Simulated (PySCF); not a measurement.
**Highest orbital energy against ionisation energy along the 6p block**

Calculated with PySCF 2.14, no spin-orbit coupling. Each cell gives −ε(HOMO) / ΔSCF in eV; NIST values include spin-orbit coupling, (s) semi-empirical, (t) theoretical.

```csv
species,UHF,LDA,PBE,PBE0,r2SCAN,NIST (lowest levels)
"Tl⁺ (aug-cc-pwCVTZ-PP with ECP60MDF, ECP)",18.719 / 18.361,16.664 / 20.966,16.267 / 20.502,17.128 / 20.185,16.483 / 20.323,20.428
"Pb⁺ (aug-cc-pwCVTZ-PP with ECP60MDF, ECP)",13.486 / 13.213,10.328 / 13.919,10.226 / 13.712,11.192 / 13.740,10.532 / 13.816,15.032
"Bi⁺ (aug-cc-pwCVTZ-PP with ECP60MDF, ECP)",15.677 / 15.306,12.113 / 15.977,12.010 / 15.762,13.092 / 15.822,12.376 / 15.913,16.703
"Po⁺ (aug-cc-pwCVTZ-PP with ECP60MDF, ECP)",17.906 / 17.457,13.899 / 18.027,13.808 / 17.824,15.013 / 17.926,14.258 / 18.061,19.3 ± 1.7 (s)
"At⁺ (aug-cc-pwCVTZ-PP with ECP60MDF, ECP)",17.315 / 16.649,13.966 / 18.070,13.767 / 17.733,14.898 / 17.733,14.018 / 17.680,17.88 ± 0.02 (s)
"Rn⁺ (aug-cc-pwCVTZ-PP with ECP60MDF, ECP)",19.580 / 18.832,15.807 / 20.161,15.611 / 19.822,16.858 / 19.859,15.922 / 19.814,18.99 ± 0.06 (t)
```

How far is −ε(HOMO) from ΔSCF on average for each method, and why?

UHF 0.48 eV; LDA -4.06 eV; PBE -3.94 eV; PBE0 -2.85 eV; r2SCAN -3.67 eV. Hartree-Fock orbital energies lack relaxation and so exceed the ΔSCF value; semilocal functionals have convex E(N) from self-interaction, so their HOMO lies far too high; exact exchange moves hybrids part of the way back.
